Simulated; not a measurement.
Removal energies from the curium ion Cm8+, [Hg] 5f5 6p3, by Delta-SCF beside the eigenvalue of the level emptied. Method: non-relativistic Kohn-Sham, PBE, spin-polarised, spherical densities, point nucleus; computed with a radial shooting solver on a logarithmic mesh with Libxc functionals. Open shells are filled with parallel spins first.

removed from         final configuration  Delta-SCF (eV)  -eigenvalue (eV)
6p                          [Hg] 5f5 6p2          124.94            117.87
5f                          [Hg] 5f4 6p3          130.42            120.31
6s            [Xe] 4f14 5d10 5f5 6s1 6p3          137.72            130.55
5d             [Xe] 4f14 5d9 5f5 6s2 6p3          242.91            231.41

Cost: 5 timed runs behind this took 0.18 s of wall time each, on one thread (processor not recorded).
